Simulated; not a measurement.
Reactions of CH₃F₂InO (`C[O][In]([F])[F]`).

Isolated molecules relaxed with PBE0-D4/def2-TZVP; ΔE leaves out vibrations. CCSD(T)/CBS is the MP2 limit (def2-TZVPP, def2-QZVPP) plus CCSD(T) − MP2 in def2-TZVPP, frozen cores. This one scheme is used for every species. DFT in def2-TZVPP. def2 core potentials past Kr. For Ge, I, In, Ta, W outer-core shells are correlated without core-valence functions, which leaves a few kJ/mol of doubt a bond. Scalar relativity is left out up to krypton. One conformer a species, not always the lowest.

```json
{"reaction": "`C[O][In]([F])[F]` + `C[SiH]([SiH3])I` → `[F][In]([F])[I]` + `CO[SiH](C)[SiH3]`", "ωB97X-V (kcal/mol)": "-29.5", "CCSD/CBS(def2) (kcal/mol)": "-29.7"}
{"reaction": "`C[O][In]([F])[F]` + `CCB(O)O` → `CCB(O)OC` + `[OH][In]([F])[F]`", "ωB97X-V (kcal/mol)": "-2.2", "CCSD/CBS(def2) (kcal/mol)": "-2.0"}
{"reaction": "`C[O][In]([F])[F]` + `[SH][Ge]([Cl])([Cl])[Cl]` → `C[O][In]([F])[SH]` + `[F][Ge]([Cl])([Cl])[Cl]`", "ωB97X-V (kcal/mol)": "-13.7", "CCSD/CBS(def2) (kcal/mol)": "-13.8"}
{"reaction": "`C[O][In]([F])[F]` + H₂O → `[OH][In]([F])[F]` + CH₃OH", "ωB97X-V (kcal/mol)": "-2.0", "CCSD/CBS(def2) (kcal/mol)": "-1.1"}
{"reaction": "`C[O][In]([F])[F]` + `[NH2][W](=[S])(=[S])[Cl]` → `C[O][In]([NH2])[F]` + `[F][W](=[S])(=[S])[Cl]`", "ωB97X-V (kcal/mol)": "1.1", "CCSD/CBS(def2) (kcal/mol)": "2.1"}
{"reaction": "`C[O][In]([F])[F]` + `[CH3][In]([F])[Cl]` → `C[O][In]([CH3])[F]` + `[F][In]([F])[Cl]`", "ωB97X-V (kcal/mol)": "0.0", "CCSD/CBS(def2) (kcal/mol)": "-0.2"}
{"reaction": "`C[O][In]([F])[F]` + `[F][Ta]([F])([F])([Cl])[Cl]` → `C[O][In]([F])[Cl]` + `[F][Ta]([F])([F])([F])[Cl]`", "ωB97X-V (kcal/mol)": "-22.1", "CCSD/CBS(def2) (kcal/mol)": "-21.4"}
```

Give the CCSD(T)/CBS values in the same order. (Best estimate.)

The calculation gave: -28.4, -2.0, -13.3, -0.8, 1.9, -0.2, -20.4 kcal/mol.

Largest T1 diagnostic: 0.022, for `[F][W](=[S])(=[S])[Cl]`.

Wall-clock times of runs on species here (3 to 15 atoms): PBE0-D4/def2-TZVPP single point (21 runs), 0.2 to 6.5 s each on 2 to 4 threads, plus one NVIDIA H100 GPU for 2 of the runs; CCSD(T)/def2-TZVPP single point (21 runs), 0.3 s to 5.6 min each on 2 to 4 threads, plus one NVIDIA H100 GPU for 3 of the runs. They ran on various AMD EPYC, Arm Neoverse and Intel Xeon processors (where recorded). Some hosts and some GPUs were shared with other jobs. The program was a development build.
